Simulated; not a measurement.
Series: H-ended Si [110] rods of face-fused adamantane cages. All species are isolated molecules in the gas phase. Each species was relaxed from one start; no search for lower structures was made at this level.

The numbers are results of PBE-D3(BJ)/def2-SVP, not measurements.

| species | HOMO–LUMO gap (eV) | vertical ionisation energy (Delta-SCF) (eV) | dipole moment (D) | HOMO (eV) |
|---|---|---|---|---|
| Si10H16 rod of 1 cage | ___ | 8.60 | 0.00 | -6.78 |
| Si14H20 rod of 2 cages | ___ | 7.99 | 0.00 | -6.34 |
| Si18H24 rod of 3 cages | 4.09 | 7.68 | 0.05 | -6.16 |
| Si22H28 rod of 4 cages | 3.75 | ___ | ___ | -5.97 |
| Si30H36 rod of 6 cages | 3.26 | ___ | 0.00 | -5.74 |

Problem. Some entries are withheld; supply them.

Solution. 
- Si10H16 rod of 1 cage, HOMO–LUMO gap (eV): 4.96
- Si14H20 rod of 2 cages, HOMO–LUMO gap (eV): 4.43
- Si22H28 rod of 4 cages, vertical ionisation energy (Delta-SCF) (eV): 7.39
- Si22H28 rod of 4 cages, dipole moment (D): 0.00
- Si30H36 rod of 6 cages, vertical ionisation energy (Delta-SCF) (eV): 7.00
